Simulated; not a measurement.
Calculated with an electronic-structure code (gas phase, PBE0-D4/def2-TZVP geometries, no zero-point term in ΔE). CCSD(T)/CBS adds triple-zeta CCSD(T) − MP2 to the extrapolated MP2 energy (def2 sets, frozen cores). This one scheme is used for every species. Functionals use def2-TZVPP. Scalar relativity is left out up to krypton. One conformer a species, not always the lowest.

`[NH2][Zn][AlH][F]` + `CC` → `C[CH2][Zn][NH2]` + `[F][AlH2]`  (formal exchange of groups at a Zn–Al bond)

(1) Is it downhill or uphill in electronic energy at CCSD(T)/CBS, and by how much? (Estimate.)

(2) What do these levels give: LDA (SPW92), PBE, BLYP, r2SCAN0, CCSD(T)/def2-SVP, MP2/def2-TZVPP? (Best estimate.)

Largest T1 diagnostic among the species: 0.016.

Results:

(1) The calculation gave: Uphill: ΔE = +66.3 kJ/mol.

(2) Computed: LDA (SPW92) 69.5, PBE 76.9, BLYP 75.2, r2SCAN0 74.0, CCSD(T)/def2-SVP 65.1, MP2/def2-TZVPP 55.0 kJ/mol.

The D4 term adds −3.4 kJ/mol with B3LYP and −1.8 kJ/mol with PBE0; it sums over pairs of atoms, weighted by their polarisabilities, and B3LYP, whose exchange is more repulsive, gets the larger term. In def2-TZVPP, CCSD(T) changes the Hartree–Fock value by −19.1 kJ/mol (the triples alone add −2.5 kJ/mol) and MP2 by −28.7 kJ/mol.

B3LYP here is the variant with VWN-RPA as its local correlation; programs differ in this.

Wall times of runs on species here (4 to 11 atoms): CCSD(T)/def2-SVP single point (2 runs), 0.15 to 0.5 s each; PBE0-D4/def2-TZVP vibrational analysis (4 runs), 3 s to 2.7 min each. They ran on 2 to 4 threads of Arm Neoverse V1 or Arm Neoverse V2 (where recorded). Some hosts were shared with other jobs. The program was a development build.
